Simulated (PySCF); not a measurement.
How do the members of this family differ from one of them?

PySCF, wB97X-D/def2-SVPD, density fitting, gas phase; each molecule at its own PBE0-D3(BJ)/def2-SVP geometry, one conformer. Singlet excitations by full TDDFT with frozen cores and triplets by Tamm–Dancoff TDDFT. 

Reference: `[H][Sn]([F])([F])[F]`, with HOMO energy -13.13 eV, LUMO energy -0.75 eV, lowest singlet excitation 7.65 eV, lowest triplet excitation 6.47 eV, mean polarisability 34.7 au and dipole moment 3.56 D.

Changes against it:

| molecule | Δ HOMO energy (eV) | Δ LUMO energy (eV) | Δ lowest singlet excitation (eV) | Δ lowest triplet excitation (eV) | Δ mean polarisability (au) | Δ dipole moment (D) |
| --- | --- | --- | --- | --- | --- | --- |
| [H][Sn]([NH]C)([NH]C)[NH]C | +4.90 | +2.44 | -2.16 | -1.43 | +67.9 | -2.13 |
| [H][Sn]([O]C)([O]C)[O]C | +3.36 | +1.53 | -1.81 | -1.11 | +50.6 | -2.80 |
| [H][Sn]([CH2]C)([CH2]C)[CH2]C | +4.14 | +2.72 | -0.61 | +0.11 | +81.8 | -2.80 |

Rows whose labels were lost:

```tsv
row	Δ HOMO energy (eV)	Δ LUMO energy (eV)	Δ lowest singlet excitation (eV)	Δ lowest triplet excitation (eV)	Δ mean polarisability (au)	Δ dipole moment (D)
P	+2.27	+0.71	-1.34	-0.51	+59.3	+0.74
Q	+3.62	-0.83	-3.82	-2.98	+119.0	-2.54
```

**Question.** Which row belongs to which of `[H][Sn]([I])([I])[I]` and `[H][Sn]([N]=C=O)([N]=C=O)[N]=C=O`?

**Answer.** P = `[H][Sn]([N]=C=O)([N]=C=O)[N]=C=O` and Q = `[H][Sn]([I])([I])[I]`. P and Q are told apart most clearly by the mean polarisability (+59.3 against +119.0 au).

**Question.** Which row has the smallest HOMO–LUMO gap and which the largest, and does the HOMO or the LUMO shift more there?

**Answer.** Smallest, counted from the reference: Q, -4.45 eV (HOMO +3.62, LUMO -0.83), the larger shift being that of the HOMO. Largest: `[H][Sn]([CH2]C)([CH2]C)[CH2]C`, -1.42 eV (HOMO +4.14, LUMO +2.72), the larger shift being that of the HOMO. The gap of the reference itself lies above all of them.

Cost: 6 timed runs behind this (TDDFT wB97X-D/def2-SVPD; inputs of 5 to 23 atoms) needed 34 s to 4.7 min of wall time each (median 2.2 min), on one thread of various AMD EPYC and Arm Neoverse processors (where recorded). Some hosts were shared, so the times are rough.
